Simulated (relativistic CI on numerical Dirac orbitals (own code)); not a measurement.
# Electric-dipole lines of At LXXIX

Method of calculation: Dirac-Coulomb-Breit CI, KLI orbitals optimised for each configuration, model QED, unscaled Slater integrals (own radial code, finite nucleus).

Configuration list (outside the closed core 1s2): 2s2.2p3, 2s.2p4, 2p5, 2s2.2p2.3s, 2p4.3s, 2s2.2p2.3p, 2p4.3p, 2p4.3d, 2s2.2p2.3d, 2s.2p3.3s, 2s.2p3.3p, 2s.2p3.3d, 2s2.2p2.4s, 2s2.2p2.4p, 2s2.2p2.4d, 2s2.2p2.4f. Levels of other configurations are missing.

```csv
λ vac (Å),Lower,Upper,A (s⁻¹),gf,Branching (%)
0.8039,2s2.2p3 2D°_5/2 [3],2s2.2p2.3d 2F_7/2 [127],2.65e+15,2.06e+00,99.8
0.8058,2s2.2p3 2P°_3/2 [1],2s2.2p2.3d 2D_3/2 [49],3.03e+15,1.18e+00,84.1
0.8062,2s2.2p3 2P°_3/2 [1],2s2.2p2.3d 2D_5/2 [48],3.39e+15,1.98e+00,96.2
0.8070,2s.2p4 4P_5/2 [5],2s.2p3.3d 4D°_5/2 [160],2.98e+15,1.75e+00,96.0
0.8073,2s.2p4 4P_5/2 [5],2s.2p3.3d 4F°_7/2 [157],2.46e+15,1.92e+00,94.2
0.9606,2s.2p4 2D_5/2 [10],2s.2p3.3d 2F°_7/2 [192],2.78e+15,3.08e+00,98.2
0.9616,2s2.2p3 4S°_3/2 [2],2s2.2p2.3d 2D_5/2 [55],2.53e+15,2.11e+00,66.6
0.9622,2s2.2p3 2P°_3/2 [8],2s2.2p2.3d 2D_5/2 [141],3.21e+15,2.67e+00,99.6
0.9627,2s2.2p3 2D°_5/2 [3],2s2.2p2.3d 2F_7/2 [56],4.21e+15,4.68e+00,100.0
0.9629,2s2.2p3 4S°_3/2 [2],2s2.2p2.3d 2F_5/2 [54],1.65e+15,1.37e+00,66.0
0.9652,2s2.2p3 2P°_3/2 [1],2s2.2p2.3d 2D_5/2 [20],2.64e+15,2.21e+00,100.0
0.9654,2s.2p4 2D_3/2 [12],2s.2p3.3d 2D°_5/2 [198],4.50e+15,3.77e+00,95.0
0.9658,2s.2p4 4P_5/2 [5],2s.2p3.3d 4D°_7/2 [75],3.62e+15,4.05e+00,99.6
0.9663,2s.2p4 4P_5/2 [5],2s.2p3.3d 4D°_5/2 [74],2.00e+15,1.68e+00,85.8
0.9669,2s.2p4 2D_5/2 [10],2s.2p3.3d 2D°_5/2 [186],3.30e+15,2.78e+00,92.6
0.9675,2s.2p4 4P_3/2 [9],2s.2p3.3d 4D°_5/2 [181],2.86e+15,2.41e+00,94.3
0.9677,2s.2p4 2P_3/2 [7],2s.2p3.3d 2D°_5/2 [79],3.79e+15,3.20e+00,97.9
0.9680,2s.2p4 2D_5/2 [10],2s.2p3.3d 2F°_7/2 [184],2.21e+15,2.48e+00,98.1
2.8120,2s2.2p2.3d 2D_3/2 [19],2s2.2p2.4f 2F°_5/2 [86],5.43e+14,3.86e+00,92.7
2.9239,2s2.2p2.3d 2D_5/2 [20],2s2.2p2.4f 2F°_7/2 [89],5.53e+14,5.68e+00,97.2
```

Terms are leading LS components. Brackets give the number of a level in order of energy, since labels repeat. The list gives strong lines, with weight on those to low levels, without lines whose two gauges differ by over a factor of 2.5, among the lowest 200 of 359 levels, so that lines to higher ones, which can be the strongest, are missing. Levels whose partners in the same complex of configurations lie outside the list can be far off, and so can their lines. Rates are taken at the computed energies, electric ones in the length gauge.

At this charge energies of transitions that change n are usually good to better than 1 %, and those within a shell (Δn = 0) to a few per cent.

LS names give the leading component of a level, which can be under half, so a name can repeat, a term be missing and a line seem to break the LS rules.

Time and hardware: the run behind this took 1 s (wall time) on one thread (processor not recorded).
